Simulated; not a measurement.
A set of 12 reactions (substitution), with CCSD(T)/CBS values in kJ/mol:

```csv
reaction,ΔE
`CC(C)O[SiH2]Cl` + `CB(N)S` → `CSB(C)N` + `CCO[SiH2]Cl`,28.0
`CO[SiH](C)[SiH3]` + `CNN` → `CNNC` + `CO[SiH2][SiH3]`,73.0
`O=C[SiH2][CH2][InH2]` + NH₃ → `NC=O` + `[SiH3][CH2][InH2]`,-49.8
`[F][GaH][CH2]S` + H–F → `FCS` + `[F][GaH2]`,88.2
`CC(=N)C#N` + `O[SiH2]O` → `CC(=N)O[SiH2]O` + `C#N`,-15.9
`C[SiH2]CCCl` + H–F → `FCCl` + `C[SiH2]C`,48.8
`[CH3][Cd][CH](C)C` + `FC(F)(F)[SeH]` → `C[Se]C(F)(F)F` + `C[CH2][Cd][CH3]`,-15.6
`N#CC=O` + `O[SiH3]` → `N#CO[SiH3]` + `C=O`,59.5
`C=C[Si](F)(F)F` + HBr → `C=CBr` + `F[SiH](F)F`,61.6
`CCC(C)CO` + `COB(O)Cl` → `COB(Cl)OC` + `CC(C)CO`,51.0
`CCC(CC)C(C)C` + `CCC(=O)O` → `CCOC(=O)CC` + `CCCC(C)C`,28.3
`FC[SiH2]CF` + HBr → `FC[SiH2]CBr` + H–F,-61.2
```

Gas-phase electronic energies from the program, PBE0-D4/def2-TZVP geometries. CCSD(T)/CBS is the MP2 limit (def2-TZVPP, def2-QZVPP) plus CCSD(T) − MP2 in def2-TZVPP, frozen cores. This one scheme is used for every species. Functionals use def2-TZVPP. B3LYP here is the variant with VWN-RPA as its local correlation; programs differ in this. Elements past krypton have def2 core potentials. For Br, Cd, Ga, In, Se outer-core shells are correlated without core-valence functions, which leaves a few kJ/mol of doubt a bond. Scalar relativity is left out up to krypton. One conformer a species, not always the lowest. Close contacts that the SMILES don't draw, and that count in the energies: S···Ga 2.77 Å in `[F][GaH][CH2]S`.

(1) Give the mean, mean absolute and largest difference (level minus CCSD(T)/CBS, kJ/mol) for: r2SCAN-D4, PBE0-D4, B3LYP-D4, B2PLYP, PBE, PBE0, B3LYP, MP2/def2-TZVPP, SCS-MP2/def2-TZVPP, CCSD/def2-TZVPP, HF/def2-QZVPP, MP2/def2-QZVPP, MP2/CBS(def2), CCSD/CBS(def2). (Estimate.)

The largest T1 diagnostic in the set is 0.016, for `NC=O` (customary mark 0.02).

CCSD(T)/CBS is a level of theory with its own doubt, and the functionals carry their triple-zeta basis error, so these figures describe this set and don't rank the functionals.

## Answers

(1) The calculation gave: 
```json
{"level": "r2SCAN-D4", "mean": "-5.1", "mean absolute": "7.7", "largest": "-18.4"}
{"level": "PBE0-D4", "mean": "-4.1", "mean absolute": "5.8", "largest": "-16.2"}
{"level": "B3LYP-D4", "mean": "-6.1", "mean absolute": "8.8", "largest": "-22.4"}
{"level": "B2PLYP", "mean": "-5.6", "mean absolute": "8.4", "largest": "-19.8"}
{"level": "PBE", "mean": "-6.7", "mean absolute": "10.8", "largest": "-22.4"}
{"level": "PBE0", "mean": "-5.6", "mean absolute": "8.5", "largest": "-18.8"}
{"level": "B3LYP", "mean": "-8.6", "mean absolute": "13.8", "largest": "-32.1"}
{"level": "MP2/def2-TZVPP", "mean": "0.4", "mean absolute": "4.1", "largest": "-8.1"}
{"level": "SCS-MP2/def2-TZVPP", "mean": "-2.3", "mean absolute": "3.2", "largest": "-7.8"}
{"level": "CCSD/def2-TZVPP", "mean": "-1.8", "mean absolute": "3.8", "largest": "-11.0"}
{"level": "HF/def2-QZVPP", "mean": "-11.4", "mean absolute": "16.4", "largest": "-44.8"}
{"level": "MP2/def2-QZVPP", "mean": "1.1", "mean absolute": "4.9", "largest": "-10.9"}
{"level": "MP2/CBS(def2)", "mean": "1.7", "mean absolute": "5.8", "largest": "-13.0"}
{"level": "CCSD/CBS(def2)", "mean": "-0.5", "mean absolute": "1.5", "largest": "-4.1"}
```

Wall-clock times of runs on species here (2 to 26 atoms): PBE0-D4/def2-TZVPP single point (45 runs), 0.15 to 12 s each on 2 to 6 threads, plus one NVIDIA H100 GPU for 9 of the runs; B3LYP-D4/def2-TZVPP single point (45 runs), 0.25 to 14 s each on 2 to 6 threads, plus one NVIDIA H100 GPU for 9 of the runs; CCSD(T)/def2-QZVPP single point (8 runs), 0.75 to 23 s each on 2 to 4 threads, plus one NVIDIA H100 GPU for 2 of the runs; MP2/def2-QZVPP single point (36 runs), 4.3 to 43 s each on 2 to 6 threads, plus one NVIDIA H100 GPU for 10 of the runs; CCSD(T)/def2-TZVPP single point (45 runs), 0.25 s to 11 min each on 2 to 6 threads, plus one NVIDIA H100 GPU for 11 of the runs; PBE0-D4/def2-TZVP vibrational analysis (31 runs), 1.2 s to 5.1 min each on 2 to 4 threads, plus one NVIDIA H100 GPU for one of the runs. They ran on various AMD EPYC, Arm Neoverse and Intel Xeon processors (where recorded). Some hosts and some GPUs were shared, so the times are rough. The program was a development build.
